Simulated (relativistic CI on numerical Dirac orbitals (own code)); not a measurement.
**Fr⁵⁷⁺: q coefficients and field-shift factors**

Computed by Dirac-Coulomb-Breit CI, KLI orbitals optimised for each configuration, derivatives by finite differences, unscaled Slater integrals, QED left out (own radial code, finite nucleus).

Configurations in the expansion (outside the closed core [Ar] 3d10): 4s2, 4s 4p, 4p2, 4s 4d, 4s 4f, 4d2, 4p 4d, 4f2. Levels of other configurations are missing.

With x = (α/α₀)² − 1 an excitation energy changes as ω = ω₀ + qx; K = 2q/ω₀ is the relative enhancement. Terms are leading LS components, so labels can repeat. The field-shift factor is F = δν/δ⟨r²⟩ for the transition from the lowest level.

Lowest level 4s2 1S_0.

```csv
Level,ω₀ (cm⁻¹),q (cm⁻¹),F (GHz/fm²)
4s 4p 3P°_0,964509,247500,-7800
4s 4p 3P°_1,1045526,266800,-7830
4p2 3P_0,2197612,533600,-15700
4s 4p 3P°_2,2873202,2.783e+06,-8670
4s 4p 1P°_1,3052835,2.78e+06,-8680
4p2 3P_1,4037179,3.052e+06,-16600
4p2 1D_2,4049962,3.044e+06,-16200
4s 4d 3D_1,4538292,2.883e+06,-8630
4s 4d 3D_2,4589344,2.909e+06,-8850
4s 4d 3D_3,4933492,3.295e+06,-8600
4s 4d 1D_2,5024086,3.318e+06,-8900
4p 4d 3F°_2,5550977,3.143e+06,-16500
4p 4d 3D°_1,5739930,3.161e+06,-16500
4p2 3P_2,5981413,5.547e+06,-17300
4p 4d 3P°_2,6049446,3.566e+06,-16500
4p 4d 3F°_3,6051969,3.571e+06,-16400
4p2 1S_0,6064144,5.575e+06,-17400
4s 4f 3F°_2,6653815,3.29e+06,-8570
4s 4f 3F°_3,6658034,3.323e+06,-8650
4s 4f 3F°_4,6759456,3.406e+06,-8560
4s 4f 1F°_3,6808272,3.442e+06,-8820
4p 4d 3D°_2,7538989,5.68e+06,-17400
4p 4d 3P°_0,7573729,5.681e+06,-17400
```

At this charge energies of transitions that change n are usually good to better than 1 %, and those within a shell (Δn = 0) to a few per cent.

Question: Which transition from the lowest level has the largest |K|?

Answer: 4s 4p 3P°_2 at 2873202 cm⁻¹, K = 1.94.
